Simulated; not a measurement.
BMe2(SiH3) (C₂H₉BSi). The state is a singlet with charge 0. Geometry PBE-D4/def2-SVP.

Cartesian coordinates in Å:
```
B 0.003 0.122 0.151
C 0.940 1.369 0.320
H 0.630 2.089 1.106
H 1.180 1.907 -0.620
H 1.915 0.935 0.657
C -1.034 -0.270 1.264
H -1.956 0.298 0.979
H -0.767 0.085 2.282
H -1.338 -1.335 1.302
Si 0.104 -1.040 -1.525
H 0.555 -2.439 -1.167
H 1.034 -0.529 -2.600
H -1.265 -1.192 -2.150
```

B3LYP takes the VWN-RPA correlation.

(1) Estimate the orbital energies around the gap (eV) with PBE-D4/def2-SVP, r2SCAN-D4/def2-TZVP, r2SCANh-D4/def2-TZVP, B3LYP-D4/6-31G, PBE0-D4/def2-TZVP.

Answers

(1) 
```json
{"orbital": "HOMO−5", "PBE-D4/def2-SVP": "-9.53", "r2SCAN-D4/def2-TZVP": "-9.99", "r2SCANh-D4/def2-TZVP": "-10.55", "B3LYP-D4/6-31G": "-10.77", "PBE0-D4/def2-TZVP": "-11.14"}
{"orbital": "HOMO−4", "PBE-D4/def2-SVP": "-9.29", "r2SCAN-D4/def2-TZVP": "-9.73", "r2SCANh-D4/def2-TZVP": "-10.26", "B3LYP-D4/6-31G": "-10.46", "PBE0-D4/def2-TZVP": "-10.81"}
{"orbital": "HOMO−3", "PBE-D4/def2-SVP": "-8.01", "r2SCAN-D4/def2-TZVP": "-8.43", "r2SCANh-D4/def2-TZVP": "-8.93", "B3LYP-D4/6-31G": "-9.19", "PBE0-D4/def2-TZVP": "-9.47"}
{"orbital": "HOMO−2", "PBE-D4/def2-SVP": "-7.96", "r2SCAN-D4/def2-TZVP": "-8.38", "r2SCANh-D4/def2-TZVP": "-8.86", "B3LYP-D4/6-31G": "-9.13", "PBE0-D4/def2-TZVP": "-9.34"}
{"orbital": "HOMO−1", "PBE-D4/def2-SVP": "-7.54", "r2SCAN-D4/def2-TZVP": "-7.93", "r2SCANh-D4/def2-TZVP": "-8.43", "B3LYP-D4/6-31G": "-8.64", "PBE0-D4/def2-TZVP": "-8.98"}
{"orbital": "HOMO", "PBE-D4/def2-SVP": "-6.36", "r2SCAN-D4/def2-TZVP": "-6.66", "r2SCANh-D4/def2-TZVP": "-7.10", "B3LYP-D4/6-31G": "-7.35", "PBE0-D4/def2-TZVP": "-7.62"}
{"orbital": "LUMO", "PBE-D4/def2-SVP": "-2.22", "r2SCAN-D4/def2-TZVP": "-2.01", "r2SCANh-D4/def2-TZVP": "-1.68", "B3LYP-D4/6-31G": "-1.15", "PBE0-D4/def2-TZVP": "-1.36"}
{"orbital": "LUMO+1", "PBE-D4/def2-SVP": "0.77", "r2SCAN-D4/def2-TZVP": "0.63", "r2SCANh-D4/def2-TZVP": "0.83", "B3LYP-D4/6-31G": "1.72", "PBE0-D4/def2-TZVP": "0.71"}
{"orbital": "LUMO+2", "PBE-D4/def2-SVP": "0.79", "r2SCAN-D4/def2-TZVP": "0.85", "r2SCANh-D4/def2-TZVP": "1.11", "B3LYP-D4/6-31G": "1.90", "PBE0-D4/def2-TZVP": "1.22"}
{"orbital": "LUMO+3", "PBE-D4/def2-SVP": "1.36", "r2SCAN-D4/def2-TZVP": "1.37", "r2SCANh-D4/def2-TZVP": "1.64", "B3LYP-D4/6-31G": "2.43", "PBE0-D4/def2-TZVP": "1.68"}
{"orbital": "LUMO+4", "PBE-D4/def2-SVP": "1.55", "r2SCAN-D4/def2-TZVP": "1.44", "r2SCANh-D4/def2-TZVP": "1.70", "B3LYP-D4/6-31G": "2.73", "PBE0-D4/def2-TZVP": "1.80"}
{"orbital": "LUMO+5", "PBE-D4/def2-SVP": "2.18", "r2SCAN-D4/def2-TZVP": "1.95", "r2SCANh-D4/def2-TZVP": "2.18", "B3LYP-D4/6-31G": "3.63", "PBE0-D4/def2-TZVP": "2.02"}
```

Wall time of the runs with 13 atoms in the input: B3LYP-D4/6-31G single point, 0.6 s; PBE-D4/def2-SVP single point, 0.7 s; PBE0-D4/def2-TZVP single point, 1.6 s; r2SCAN-D4/def2-TZVP single point, 2.2 s; r2SCANh-D4/def2-TZVP single point, 2.4 s. They ran on 4 threads of Arm Neoverse V2. Launch command: `dft run in.yaml --threads 4 --pin off --events-out ev --progress --plain --max-ram 3916MiB`. This isn't a like-for-like benchmark. The hosts were shared with other jobs. The program was a development build.
